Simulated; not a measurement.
Reactions of `BSC#C`.

Program: an electronic-structure code. Geometries: PBE0-D4/def2-TZVP. ΔE: electronic, gas phase. CCSD(T)/CBS adds triple-zeta CCSD(T) − MP2 to the extrapolated MP2 energy (def2 sets, frozen cores). This one scheme is used for every species, atoms too. Functionals use def2-TZVPP. B3LYP here is the variant with VWN-RPA as its local correlation; programs differ in this. No spin–orbit coupling; open shells (•) take unrestricted orbitals. Spin–orbit coupling would lower the free atoms: a little for B, C, S. Bonds to Se are less sure, by a few kJ/mol each and by 10 to 20 or more in all where they break to atoms, as the def2 sets lack core-valence functions. Scalar relativity is left out up to krypton. One conformer a species, not always the lowest. Close contacts that the SMILES don't draw, and that count in the energies: H···Al 1.99 Å in `B[NH][AlH][Cl]`.

```json
{"reaction": "`BSC#C` + `O[SiH]([SiH3])Cl` → `BO[SiH]([SiH3])Cl` + `C#CS`", "HF/CBS(def2) (kcal/mol)": "-34.8", "B3LYP-D4 (kcal/mol)": "-20.5"}
{"reaction": "`BSC#C` → B• + 2 C• + 3 H• + S•", "HF/CBS(def2) (kcal/mol)": "457.6", "B3LYP-D4 (kcal/mol)": "647.4"}
{"reaction": "`BSC#C` + `[OH][Al]([OH])[F]` → `B[O][Al]([OH])[F]` + `C#CS`", "HF/CBS(def2) (kcal/mol)": "-37.9", "B3LYP-D4 (kcal/mol)": "-22.2"}
{"reaction": "`BSC#C` + `C[SiH2][B](C)[AlH2]` → `C#CSB[SiH2]C` + `C[BH][AlH2]`", "HF/CBS(def2) (kcal/mol)": "0.1", "B3LYP-D4 (kcal/mol)": "-0.7"}
{"reaction": "`BSC#C` + `C=[Se]` → `C#CC=[Se]` + `BS`", "HF/CBS(def2) (kcal/mol)": "-32.0", "B3LYP-D4 (kcal/mol)": "-24.1"}
{"reaction": "`BSC#C` + `[NH2][AlH][Cl]` → `B[NH][AlH][Cl]` + `C#CS`", "HF/CBS(def2) (kcal/mol)": "-25.4", "B3LYP-D4 (kcal/mol)": "-16.0"}
{"reaction": "`BSC#C` + `CNCF` → `BN(C)CF` + `C#CS`", "HF/CBS(def2) (kcal/mol)": "-33.1", "B3LYP-D4 (kcal/mol)": "-22.2"}
{"reaction": "`BSC#C` + H₂S → `C#CS` + `BS`", "HF/CBS(def2) (kcal/mol)": "-22.7", "B3LYP-D4 (kcal/mol)": "-11.7"}
{"reaction": "`BSC#C` + `[SiH3][SiH2][SeH]` → `B[Se][SiH2][SiH3]` + `C#CS`", "HF/CBS(def2) (kcal/mol)": "-18.6", "B3LYP-D4 (kcal/mol)": "-8.6"}
```

(1) Give the CCSD(T)/CBS values in the same order. (An estimate is asked.)

Largest T1 diagnostic: 0.016, for `C#CC=[Se]`.

Answers

(1) Computed: -17.0, 644.9, -18.1, -1.4, -19.3, -14.2, -19.8, -8.8, -7.0 kcal/mol.

Wall times of runs on species here (3 to 15 atoms): PBE0-D4/def2-TZVPP single point (19 runs), 0.25 to 6 s each; B3LYP-D4/def2-TZVPP single point (19 runs), 0.25 to 9 s each; PBE0-D4/def2-TZVP relaxation (19 runs), 0.6 to 75 s each; CCSD(T)/def2-TZVPP single point (19 runs), 0.3 s to 18 min each; PBE0-D4/def2-TZVP vibrational analysis (16 runs), 2.9 s to 4.9 min each. They ran on 2 to 4 threads of various AMD EPYC, Arm Neoverse and Intel Xeon processors (where recorded). Some hosts were shared with other jobs. The program was a development build.
